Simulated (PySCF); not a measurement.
PySCF was given this input:
```python
from pyscf import gto, scf, dft

mol = gto.Mole()
mol.atom = '''
    O     0.070940    0.002888    0.031336
    H    -0.025127    0.805022   -0.529842
    H     0.027376   -0.824717   -0.498515
    H    -0.569771   -0.003407    0.777672
'''
mol.basis = 'def2-svp'
mol.charge = 1
mol.spin = 0
mol.verbose = 4
mol.build()

mf = dft.RKS(mol)
mf.xc = 'b97m_v'
mf.kernel()
```

Question: What HOMO energy does B97M-V/def2-SVP in PySCF give?

Answer: -19.28 eV

Question: What HOMO-LUMO gap does B97M-V/def2-SVP give?

Answer: 11.81 eV

Question: What total energy does B97M-V/def2-SVP give?

Answer: -76.613907 Ha

Question: Estimate the Mulliken (on the basis functions themselves) charges in atom order that B97M-V/def2-SVP returns for this input.

Answer: O1 0.08, H2 0.31, H3 0.31, H4 0.31

Question: Roughly what does it cost on one core?

Answer: very roughly 40 core-seconds.
